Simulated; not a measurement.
Cf LX, configuration [Kr] 4d3.

Method: scalar-relativistic Kohn-Sham, AM05, spin-polarised, spherical densities, point nucleus; open shells are filled with parallel spins first (spin-orbit coupling, left out, can overturn this in heavy ions); computed with a radial shooting solver on a logarithmic mesh with Libxc functionals.

Energy parts (hartree):
part                       energy
total                 -30148.3107
kinetic                37182.1685
electron-nucleus      -72373.4102
Hartree                 5418.8496
exchange-correlation    -375.9186

Orbitals (lengths in bohr, moments of r in powers of bohr):
orbital  occ.  eigenvalue (hartree)  <1/r>
1s up       1             -5112.788  138.9
1s down     1             -5112.781  138.9
2s up       1             -1080.082  32.76
2s down     1             -1079.899  32.76
2p up       3             -898.0175  26.22
2p down     3             -897.8541  26.22
3s up       1             -365.9844  12.13
3s down     1             -365.8656  12.13
3p up       3             -315.7725  10.33
3p down     3             -315.6411  10.33
3d up       5             -278.0188  9.502
3d down     5             -277.8469  9.502
4s up       1             -171.3499  5.803
4s down     1             -170.8933  5.803
4p up       3             -153.0016  5.128
4p down     3             -152.5538  5.125
4d up       3             -137.9980  4.756
4d down     0             -137.5458  4.754

The highest occupied level is 4d up at -3755.1 eV. The density falls to 0.001 e/bohr^3 at r = 0.77 bohr. For comparison, the ionisation energy in NIST's Atomic Spectra Database is 3828 eV (theoretical). In exact Kohn-Sham theory the highest level is minus the ionisation energy, but local and semilocal functionals leave it too shallow, through self-interaction and a potential that decays too fast; potentials with the right tail come closer.

The calculation behind this took 0.29 s of wall time on one thread (processor not recorded).
